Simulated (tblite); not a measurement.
C₂H₉BS, charge -1, doublet, at the geometry of the source list (a state made from the parent by changing its charge; the spin is typed, not shown lowest); tblite 0.6.0 with IPEA1-xTB.

tblite was given this input:
```
$ tblite run mol.xyz --method ipea1 --charge -1 --spin 1 --json tblite.json --no-restart

# file mol.xyz
13

B      1.34730000     0.34640000     1.03610000
H      1.99600000    -0.59890000     1.33940000
H      1.67340000     0.85920000     0.01360000
H      1.16240000     1.10420000     1.92870000
C     -0.10590000    -1.39340000    -0.81770000
S     -0.43980000    -0.40620000     0.67400000
C     -1.26640000     1.00750000    -0.12020000
H      0.46300000    -0.79850000    -1.52590000
H     -1.04480000    -1.72520000    -1.24930000
H      0.48310000    -2.24900000    -0.50420000
H     -0.61780000     1.42270000    -0.88580000
H     -1.43840000     1.74880000     0.65330000
H     -2.21200000     0.68250000    -0.54200000
```

Task: What does tblite print? Leave out banner, timings and long lists.

Result: 
```
xTB calculator
 | screened Coulomb repulsion
 | Coulomb electrostatics
 |  * isotropic Klopman-Ohno-Mataga-Nishimoto electrostatics
 |  * onsite third-order electrostatics
 | DFT-D3(BJ) dispersion correction

halogen bonding energy    0.0000000000000E+00 Eh
repulsion energy          2.3552551529279E-01 Eh
dispersion energy        -4.4401974853039E-03 Eh
number of electrons       2.7000000000000E+01 e
integral cutoff           4.0000000000000E+01 bohr

------------------------------------------------------------
  cycle        total energy    energy error   density error
------------------------------------------------------------
      1     -15.38267741269  -1.5613763E+01   4.3894498E-01
      2     -15.40102194078  -1.8344528E-02   3.1696526E-01
      3     -15.33770640372   6.3315537E-02   1.6338416E-01
      4     -15.44248783145  -1.0478143E-01   6.3838318E-02
      5     -15.45441748713  -1.1929656E-02   3.8516033E-02
      6     -15.45671757814  -2.3000910E-03   3.2351069E-02
      7     -15.45994284268  -3.2252645E-03   1.4159481E-02
      8     -15.45282178666   7.1210560E-03   3.6138672E-02
      9     -15.46156146106  -8.7396744E-03   1.7511039E-03
     10     -15.46142653544   1.3492562E-04   5.2744349E-03
     11     -15.46156469101  -1.3815557E-04   1.3391727E-03
     12     -15.46157114931  -6.4583004E-06   7.8092740E-04
     13     -15.46157420654  -3.0572340E-06   1.6052310E-04
     14     -15.46157434249  -1.3594506E-07   1.4794676E-05
------------------------------------------------------------

electronic energy        -1.5692659660295E+01 Eh
total energy             -1.5461574342488E+01 Eh

Post processing:
 | Mayer-Wiberg bond orders

[Info] JSON dump of results written to 'tblite.json'
```
